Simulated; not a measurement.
C3H8OSi can be A, `OC1([SiH3])CC1`, or B, `C=CCO[SiH3]`.

Calculated with an electronic-structure code (gas phase, PBE0-D4/def2-TZVP geometries, no zero-point term in ΔE). CCSD(T)/CBS is the MP2 limit (def2-TZVPP, def2-QZVPP) plus CCSD(T) − MP2 in def2-TZVPP, frozen cores. Functionals use def2-TZVPP. B3LYP here is the variant with VWN-RPA as its local correlation; programs differ in this. One conformer a species, not always the lowest.

A:

Z-matrix (Å, degrees):
```
C
Si 1 1.870
C 1 1.497 2 120.1
O 1 1.409 2 114.9 3 140.8
C 1 1.508 2 120.9 3 -70.5
H 2 1.488 1 109.3 3 41.7
H 2 1.486 1 111.0 3 -79.2
H 2 1.490 1 109.5 3 161.0
H 3 1.083 1 115.0 2 141.1
H 3 1.083 1 119.1 2 -1.4
H 4 0.962 1 108.0 2 72.3
H 5 1.084 1 119.1 2 0.4
H 5 1.083 1 115.7 2 -143.2
```

B:

```xyz
13

C     1.907   -0.106    1.742
C     1.423   -0.389    0.542
C     0.289    0.340   -0.091
O    -0.679   -0.590   -0.540
Si   -2.069   -0.119   -1.280
H     2.754   -0.642    2.155
H     1.474    0.678    2.356
H     1.859   -1.185   -0.056
H     0.660    0.926   -0.946
H    -0.151    1.045    0.627
H    -1.776    0.653   -2.520
H    -2.880    0.749   -0.380
H    -2.811   -1.358   -1.607
```

Problem. Which is lower in electronic energy at CCSD(T)/CBS, and by how much? (An estimate is asked.)

Solution. Computed: B, by 115.8 kJ/mol.

Problem. Give E(B) − E(A) in kJ/mol with PBE-D4, B3LYP-D4, MP2/def2-TZVPP, ωB97M-V, PBE0-D4, CCSD(T)/def2-TZVPP, B2PLYP. (Best estimate.)

Solution. The calculation gave: PBE-D4 -90.3, B3LYP-D4 -122.2, MP2/def2-TZVPP -105.8, ωB97M-V -105.7, PBE0-D4 -90.0, CCSD(T)/def2-TZVPP -115.4, B2PLYP -122.8. None reverses the order clearly.

Largest T1 diagnostic: 0.011.

The D4 term adds +4.4 kJ/mol with B3LYP and +2.1 kJ/mol with PBE0; it sums over pairs of atoms, weighted by their polarisabilities, and B3LYP, whose exchange is more repulsive, gets the larger term. In def2-TZVPP, CCSD(T) changes the Hartree–Fock value by +34.8 kJ/mol (the triples alone add +2.8 kJ/mol) and MP2 changes it by +44.5 kJ/mol.

Wall times of runs on species here (13 atoms): PBE-D4/def2-TZVPP single point (2 runs), 1.8 to 3 s each; B3LYP-D4/def2-TZVPP single point (2 runs), 3.7 to 5.5 s each; B97M-V/def2-TZVPP single point, 10 s; PBE0-D4/def2-TZVP relaxation (2 runs), 18 to 25 s each; MP2/def2-QZVPP single point (2 runs), 20 to 29 s each; PBE0-D4/def2-TZVP vibrational analysis, 3.1 min. They ran on 4 threads of Intel Xeon Platinum 8488C (where recorded). Some hosts were shared, and the program was a development build.
